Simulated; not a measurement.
Species: CH$_{3}$BO, charge 0, singlet. CH3BO (SMILES B.[C-]#[O+]).
B3LYP-D3(BJ)/def2-TZVP minimum from the program:
```
B
H 1 1.2065
H 1 1.2065 2 113.74
H 1 1.2065 2 113.74 3 132.37
C 1 1.5197 2 104.76 3 -113.81
O 5 1.1287 2 147.44 1 180.00
```
Charge 0, spin multiplicity 1.

Wanted: atomisation energy (electronic, to ground-state atoms), in kJ/mol. Radicals and triplets start from unrestricted determinants; spin-orbit coupling is neglected. CBS(X,Y): correlation extrapolated as X^-3, Hartree-Fock from the larger set (Q,5: extrapolated as (X+1)exp(-9√X)). A bracket is a step between two methods taken in the basis named. Functionals run without relativity, which enters their misses. Double hybrids freeze cores in their MP2 part. '+ core + X2C': CCSD(T) terms for core correlation (cc-pwCVTZ) and scalar relativity (cc-pVTZ-DK). Where a partner has so few electrons that a lower coupled-cluster level is exact, that level stands in.

CCSD(T)/CBS(cc-pVQZ,cc-pV5Z) + [CCSDT(Q) - CCSD(T)]/cc-pVTZ + core + X2C gives 2371.3 kJ/mol.

### Question
How far off this value is PBE/def2-TZVPD, in which direction, and which of these levels come nearer: r2SCAN/def2-TZVPD, PBE0/def2-TZVPD, wB97M-V/def2-TZVPD, B2PLYP/def2-TZVPD, CCSD(T)/CBS(cc-pVQZ,cc-pV5Z) + core + X2C?

### Answer
PBE gives 2457.2 kJ/mol, 85.9 kJ/mol above it. Differences of the others: r2SCAN/def2-TZVPD 33.9; PBE0/def2-TZVPD 12.8; wB97M-V/def2-TZVPD 17.2; B2PLYP/def2-TZVPD -8.6; CCSD(T)/CBS(cc-pVQZ,cc-pV5Z) + core + X2C -2.0 kJ/mol. Nearer than PBE: r2SCAN/def2-TZVPD, PBE0/def2-TZVPD, wB97M-V/def2-TZVPD, B2PLYP/def2-TZVPD, CCSD(T)/CBS(cc-pVQZ,cc-pV5Z) + core + X2C.
